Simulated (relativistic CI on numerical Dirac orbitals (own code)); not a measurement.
**Am XLV: q coefficients**

Computed by Dirac-Coulomb-Breit CI, separate exchange-only KLI orbitals for each configuration, derivatives by finite differences, unscaled Slater integrals, QED left out (own radial code, finite nucleus).

Configuration list (outside the closed core [Ar] 3d10 4p6 4d10): 4s2 4f5, 4s2 4f4 5s, 4s2 4f3 5s2, 4s 4f4 5s2, 4f5 5s2. Levels of other configurations are missing.

With x = (α/α₀)² − 1 an excitation energy changes as ω = ω₀ + qx; K = 2q/ω₀ is the relative enhancement. Terms are leading LS components, so labels can repeat.

Lowest level 4s2 4f5 4G°_5/2.

```
           Level  ω₀ (cm⁻¹)  q (cm⁻¹)
 4s2 4f5 6H°_7/2    98417.0    125000
 4s2 4f5 6H°_5/2   111621.9    121000
 4s2 4f5 4F°_3/2   118500.7    121700
 4s2 4f5 6F°_1/2   132135.6    129600
4s2 4f5 2L°_15/2   141706.8    112200
 4s2 4f5 6H°_9/2   141984.5    140200
4s2 4f5 4I°_11/2   156361.3    131100
4s2 4f5 4I°_13/2   162117.9    127600
 4s2 4f5 6F°_7/2   167777.3    153900
 4s2 4f5 4G°_9/2   190716.8    151900
 4s2 4f5 4P°_5/2   210225.4    151500
4s2 4f5 4G°_11/2   216221.9    157800
 4s2 4f5 4I°_9/2   235068.2    225000
 4s2 4f5 4P°_3/2   235096.1    136600
 4s2 4f5 6F°_5/2   238853.2    238100
4s2 4f5 4M°_15/2   244042.2    241700
4s2 4f5 6H°_11/2   248198.3    241600
 4s2 4f5 4F°_3/2   248211.8    242700
4s2 4f5 6H°_13/2   253159.6    248100
 4s2 4f5 2P°_1/2   256849.5    231700
 4s2 4f5 2G°_7/2   260730.5    214600
4s2 4f5 4M°_17/2   260877.0    234400
 4s2 4f5 4G°_7/2   274067.5    246400
```

At this charge energies of transitions that change n are usually good to better than 1 %, and those within a shell (Δn = 0) to a few per cent.

**Question.** Which transition from the lowest level has the largest |K|?

**Answer.** 4s2 4f5 6H°_7/2 at 98417.0 cm⁻¹, K = 2.54.
